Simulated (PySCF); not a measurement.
C₃H₉SSi (doublet state).
Z-matrix (Å and degrees, GFN2-xTB geometry), rows numbered from 1:
```
C 
C   1  1.4865
C   2  1.4863  1  119.56
S   2  1.7323  1  116.86  3  -160.15
Si  4  2.1578  2  105.77  1  -159.07
H   1  1.0921  2  110.20  3   -57.80
H   1  1.0958  2  111.73  3    61.31
H   1  1.0869  2  110.42  3  -178.31
H   3  1.0885  2  109.71  1    25.55
H   3  1.0925  2  111.42  1   145.99
H   3  1.0959  2  111.80  1   -94.16
H   5  1.4516  4  101.12  2   170.32
H   5  1.4581  4  108.96  2    50.66
H   5  1.4592  4  109.36  2   -70.87
```

The hyperfine couplings belong to this conformer and change with its torsions.

Identity: `S([SiH3])[C](C)C` [radical].

Theory: UKS B3LYP, pcH-1 on C H S Si, non-relativistic, mean-field spin-orbit, GIAO (PySCF). The structure is a single GFN2-xTB conformer in the gas phase; no vibrational or solvent corrections. A GFN2-xTB geometry isn't a minimum of the functional, and hyperfine couplings can be far from their values at a DFT geometry. The SCF solution wasn't tested for stability.

Predict the first-order ENDOR lines of H6/H7/H8, H9/H10/H11 and H12/H13/H14 under fast tumbling at B = 348.7 mT (X band).

For S = 1/2 in fast tumbling each set of equivalent nuclei gives two lines, ν± = |νn ± a/2| to first order, with νn = g_N μN B/h and μN/h = 7.62259 MHz/T.

| nuclei | isotope | g_N | νn (MHz) | a_iso (MHz) | lower line (MHz) | upper line (MHz) |
| --- | --- | --- | --- | --- | --- | --- |
| H6/H7/H8 | 1H | 5.5857 | 14.85 | 62.41 | 16.36 | 46.05 |
| H9/H10/H11 | 1H | 5.5857 | 14.85 | 58.12 | 14.21 | 43.91 |
| H12/H13/H14 | 1H | 5.5857 | 14.85 | 4.26 | 12.72 | 16.98 |

Which pairs are centred on the nuclear Larmor frequency, and which on half the coupling?

Centred on νn, since |a| < 2νn: H12/H13/H14. Centred on |a|/2 and split by 2νn: H6/H7/H8 and H9/H10/H11.

At what field would the lower line of H6/H7/H8 fall to zero frequency?

Where νn = |a|/2, that is B = 31.21 MHz/(5.5857 × 7.62259 MHz/T) = 733 mT, as far as first order holds there.

Class means assume fast exchange of nuclei equivalent by connectivity; if that motion is slow, each nucleus keeps its own coupling. C1 and C3, with what hangs on them, aren't averaged: C2 is flat or nearly so (angle sum 357°), and its turn about the short C2–S4 bond (1.73 Å) is taken as slow. The three 1H nuclei of mean +62.4 MHz run from 6.4 to 111.5 MHz in the frozen geometry. The three 1H nuclei of mean +58.1 MHz run from 7.4 to 111.6 MHz in the frozen geometry.

The PySCF run behind this (14 atoms in its input) took 48 s (wall time) on one thread of Arm Neoverse V1, with a peak memory of 0.88 GiB. The host was shared, so the time is rough.
